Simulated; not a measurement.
A set of 12 reactions (silylene extrusion), with CCSD(T)/CBS values in kJ/mol:

```
                                                      reaction     ΔE
            `C[SiH](Cl)[NH][AlH2]` → `C[Si]Cl` + `[NH2][AlH2]`  264.5
`[SiH3][CH2][AlH][S][SiH3]` → `[CH3][AlH][S][SiH3]` + `[SiH2]`  246.6
                       `CO[SiH]([SiH3])Cl` → `CO[Si]Cl` + SiH₄  127.0
                              `C[Si](C)(N)F` → `CC` + `N[Si]F`  195.6
                    `N[Si](N)(O)[SiH3]` → `N[SiH3]` + `N[Si]O`  154.3
                            `CC[Si](N)(N)F` → `CCN` + `N[Si]F`  280.5
                                 `[SiH3]CS` → CH₃SH + `[SiH2]`  231.4
                     `C[SiH2]C[SiH2]O` → `C[SiH2]C` + `O[SiH]`  193.8
                              `OC[SiH](F)F` → `OCF` + `F[SiH]`  386.7
              `C=C[SiH2][SiH](F)F` → `C=C[SiH](F)F` + `[SiH2]`  211.9
             `C[SiH](Cl)N[SiH2]Cl` → `C[SiH](N)Cl` + `[SiH]Cl`  266.4
                `C=C[Si](N)(O)[SiH3]` → `C=C[SiH3]` + `N[Si]O`  134.7
```

Program: an electronic-structure code. Geometries: PBE0-D4/def2-TZVP. ΔE: electronic, gas phase. CCSD(T)/CBS adds triple-zeta CCSD(T) − MP2 to the extrapolated MP2 energy (def2 sets, frozen cores). This one scheme is used for every species. DFT in def2-TZVPP. B3LYP here is the variant with VWN-RPA as its local correlation; programs differ in this. Each species was taken in one conformer, which may not be the lowest.

(1) Give the mean, mean absolute and largest difference (level minus CCSD(T)/CBS, kJ/mol) for: PBE-D4, r2SCAN-D4, PBE0-D4, B3LYP-D4, ωB97M-V, r2SCAN, PBE0, HF/def2-TZVPP, MP2/def2-TZVPP, SCS-MP2/def2-TZVPP, CCSD(T)/def2-TZVPP, SCS-MP2/def2-QZVPP, HF/CBS(def2), CCSD/CBS(def2). (Best estimate.)

The largest T1 diagnostic in the set is 0.016, for `O[SiH]` (customary mark 0.02).

CCSD(T)/CBS is a level of theory with its own doubt, and the functionals carry their triple-zeta basis error, so these figures describe this set and don't rank the functionals.

Answers

(1) Computed: 
| level | mean | mean absolute | largest |
| --- | --- | --- | --- |
| PBE-D4 | -5.0 | 10.1 | -20.3 |
| r2SCAN-D4 | 14.3 | 14.3 | 23.7 |
| PBE0-D4 | 8.4 | 9.0 | 21.1 |
| B3LYP-D4 | -8.9 | 8.9 | -15.5 |
| ωB97M-V | -9.2 | 9.2 | -15.3 |
| r2SCAN | 11.2 | 11.2 | 21.5 |
| PBE0 | -1.3 | 6.2 | 14.1 |
| HF/def2-TZVPP | -17.2 | 17.2 | -27.4 |
| MP2/def2-TZVPP | 9.9 | 9.9 | 15.3 |
| SCS-MP2/def2-TZVPP | -2.0 | 3.7 | -8.8 |
| CCSD(T)/def2-TZVPP | -6.2 | 6.2 | -10.5 |
| SCS-MP2/def2-QZVPP | 2.1 | 4.2 | 7.8 |
| HF/CBS(def2) | -16.9 | 16.9 | -26.7 |
| CCSD/CBS(def2) | -2.5 | 2.5 | -5.6 |

Wall-clock times of runs on species here (3 to 15 atoms): PBE0-D4/def2-TZVPP single point (32 runs), 0.25 to 7.5 s each on 2 to 4 threads, plus one NVIDIA H100 GPU for 6 of the runs; r2SCAN-D4/def2-TZVPP single point (32 runs), 0.55 to 9.5 s each on 2 to 4 threads, plus one NVIDIA H100 GPU for 6 of the runs; CCSD(T)/def2-QZVPP single point (11 runs), 2.1 s to 4.8 min each on 2 to 4 threads, plus one NVIDIA H100 GPU for one of the runs; PBE0-D4/def2-TZVP vibrational analysis (23 runs), 0.9 s to 5.4 min each on 2 to 4 threads, plus one NVIDIA H100 GPU for one of the runs. They ran on various AMD EPYC, Arm Neoverse and Intel Xeon processors (where recorded). Some hosts and some GPUs were shared, so the times are rough. The program was a development build.
